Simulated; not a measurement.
A geometry optimisation was started from the structure below. GeH4, start shape: square planar.

```xyz
5

Ge     0.0000     0.0000     0.0000
H      1.4725     0.0000     0.0000
H      0.0000     1.4725     0.0000
H     -1.4725     0.0000     0.0000
H      0.0000    -1.4725     0.0000
```
Charge 0, spin multiplicity 1.

Problem. Where does a relaxation with frozen-core CCSD(T)/def2-TZVP, restricted take it?

Solution. After 4 energy evaluations the energy has fallen by 17.5 kcal/mol and the intended bonds are there, in a shape that is square planar. The end point (D4h): first-order saddle, 4060i cm⁻¹. The lowest imaginary mode moves mainly H2, H3, H4, H5. The symmetry of the start probably held the run here.
Displaced along the imaginary mode, the structure relaxes by a further 99.7 kcal/mol and now the bonds are those of the previous point, in a shape that is tetrahedral (now against before: Ge–H 1.53 against 1.62 Å; sorted bond angles differing by up to 71°). The end point (Td): minimum.

Final geometry:
```xyz
5

Ge     0.0000     0.0000     0.0000
H      1.2511     0.0000     0.8852
H      0.0000     1.2511    -0.8852
H     -1.2511     0.0000     0.8852
H      0.0000    -1.2511    -0.8852
```

At the first point: An imaginary wavenumber of thousands of cm⁻¹ is too large for a motion of nuclei on one smooth surface; it usually comes from a determinant near an instability or a crossing of states. Bonds are judged by distance (1.2 times the sum of covalent radii, 1.32 for bridging hydrogen, 1.5 where pieces are held stiffly; atoms across a flat four-ring of two O, N, S or halogen bridges, and doubly bridged s-block atoms, are not joined).
